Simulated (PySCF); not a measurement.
Geometry (Å), atoms numbered from 1 in this order:
```xyz
19

C     3.2077    0.3915    0.7917
N     2.2596   -0.5347    0.2260
Ga    0.4782   -0.2928   -0.0144
C    -0.7135    1.2261    0.4357
C    -1.9763    0.8159   -0.3388
C    -2.1834   -0.7104   -0.3159
C    -0.9261   -1.4562   -0.7903
H     2.6980    1.3214    1.0888
H     4.0060    0.6788    0.0811
H     3.7054   -0.0027    1.6981
H     2.6797   -1.4101   -0.0661
H    -0.9051    1.2302    1.5236
H    -0.3545    2.2310    0.1700
H    -2.8794    1.3213    0.0450
H    -1.8744    1.1350   -1.3925
H    -2.4146   -1.0130    0.7221
H    -3.0723   -0.9760   -0.9141
H    -0.8521   -1.4342   -1.8924
H    -0.9141   -2.5142   -0.4902
```

Geometry: PBE0-D3(BJ)/def2-SVP; GIAO absolute shieldings from PySCF 2.14, gas phase, non-relativistic, averaged over equivalent atoms.

At PBE/pcSseg-1 (203 basis functions, 42 s wall time on 1 thread of an Arm Neoverse V2, shared host):
```json
{"atoms": "C1", "σ (ppm)": "140.9"}
{"atoms": "C5/C6", "σ (ppm)": "148.2"}
{"atoms": "C4/C7", "σ (ppm)": "171.4"}
{"atoms": "N2", "σ (ppm)": "172.6"}
{"atoms": "Ga3", "σ (ppm)": "1080.5"}
{"atoms": "H8/H9/H10", "σ (ppm)": "27.96"}
{"atoms": "H11", "σ (ppm)": "28.58"}
{"atoms": "H14/H15/H16/H17", "σ (ppm)": "29.54"}
{"atoms": "H12/H13/H18/H19", "σ (ppm)": "30.83"}
```

**Question.** Predict the values at PBE0/pcSseg-1 on the same geometry.

**Answer.** 
```json
{"atoms": "C1", "σ at PBE0/pcSseg-1": "147.0", "change": "+6.1"}
{"atoms": "C5/C6", "σ at PBE0/pcSseg-1": "154.5", "change": "+6.3"}
{"atoms": "C4/C7", "σ at PBE0/pcSseg-1": "178.1", "change": "+6.7"}
{"atoms": "N2", "σ at PBE0/pcSseg-1": "190.6", "change": "+18.0"}
{"atoms": "Ga3", "σ at PBE0/pcSseg-1": "1155.1", "change": "+74.6"}
{"atoms": "H8/H9/H10", "σ at PBE0/pcSseg-1": "28.17", "change": "+0.21"}
{"atoms": "H11", "σ at PBE0/pcSseg-1": "29.19", "change": "+0.61"}
{"atoms": "H14/H15/H16/H17", "σ at PBE0/pcSseg-1": "29.71", "change": "+0.17"}
{"atoms": "H12/H13/H18/H19", "σ at PBE0/pcSseg-1": "31.03", "change": "+0.20"}
```

The largest change is at Ga3 (Ga bonded to 2 C, N, in a 5-membered ring). Cost: 203 basis functions, 32 s wall time on 1 thread of an Arm Neoverse V2, shared host. The order of the carbon signals is the same at both levels.

Relativistic effects, spin–orbit coupling among them, are left out; they matter for Ga and for the light atoms bonded to it.
